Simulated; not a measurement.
The gradient vanishes at this geometry of F2H2OSi2.

```xyz
7

F     -2.4929     1.1785    -0.3293
O      1.6555    -0.9144     0.3722
F      1.1065     0.6019    -1.7014
Si     0.4278    -0.2521    -0.5014
Si    -1.3536     0.6785     0.7365
H      2.5701    -0.6481     0.1742
H     -1.9134    -0.6443     1.2491
```
Charge 0, spin multiplicity 1.

### Question
Minimum or saddle, according to PBE/def2-TZVP, restricted?

### Answer
Minimum. Modes (cm⁻¹): 70, 113, 143, 190, 272, 328, 359, 506, 716, 767, 798, 850 (the lowest ones). Another start of this set ends 1.29 eV lower at this level (F[Si@H]1O[Si@@H]1F; C2).
